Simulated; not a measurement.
Input (CAM-B3LYP/def2-TZVPD):

Input:
```yaml
crystal:
  periodic: [false, false, false]
  atoms:
    - {symbol: Zr, position_ang: [-0.09573801, 0.03354969, -0.03261919]}
    - {symbol: H, position_ang: [0.95030678, -1.63859582, 0.84046550]}
    - {symbol: H, position_ang: [0.40174745, 1.24419308, 1.20885244]}
    - {symbol: H, position_ang: [1.52904508, -1.12090935, 0.75251261]}
    - {symbol: H, position_ang: [0.94842125, 0.17332455, -1.49706292]}
basis:
  gaussian:
    orbitals: def2-TZVPD
hamiltonian:
  xc: {name: CAM-B3LYP}
total_charge: 1
magnetization: {spin_polarized: true, initial_magnetization: 1}
output: {forces: true}
```

Output:

```
Functional definition: CAM-B3LYP
integrals: 0.02 GiB planned
559 factors; their error is unknown
integrals: 0.05 GiB planned
275 factors; integrals over basis functions are off by at most 7.0e-6 eV
mean field: 0.26 GiB planned
mean field evaluation 1: about -1332.0401 eV, gradient 1.5e1 eV
mean field evaluation 2: about -1332.9769 eV, gradient 1.1e1 eV
mean field evaluation 4: about -1333.5679 eV, gradient 5.9e-1 eV
mean field evaluation 8: about -1333.5790 eV, gradient 9.0e-2 eV
mean field evaluation 16: about -1333.5875 eV, gradient 2.7e-3 eV
mean field evaluation 32: about -1333.2667 eV, gradient 3.1e0 eV
mean field -1333.58750517 eV, -49.0084368768 hartree, gradient 2.1e-5 eV, S^2 0.752656; 5 other end points of the search recorded, 0 dependent functions left out
the calculation of the forces begins
reference -1333.58761451 eV, -49.0084408951 hartree; 8, 7 occupied and 68, 69 virtual orbitals, 559 factors
Total energy: -1333.58761451 eV, -49.0084408951 hartree
Atom 0 at    -0.095738     0.033550    -0.032619 Å, force     0.034521     0.038607    -0.008304 eV/Å
Atom 1 at     0.950307    -1.638596     0.840465 Å, force    -0.005366    -0.012251     0.003764 eV/Å
Atom 2 at     0.401747     1.244193     1.208852 Å, force    -0.012931    -0.029024    -0.017118 eV/Å
Atom 3 at     1.529045    -1.120909     0.752513 Å, force     0.005477     0.014511    -0.004636 eV/Å
Atom 4 at     0.948421     0.173325    -1.497063 Å, force    -0.021701    -0.011843     0.026295 eV/Å
Dipole moment:    -0.527231    -0.480199     0.083523 e Å
```

The spin state was set by rule; other spins were not relaxed.
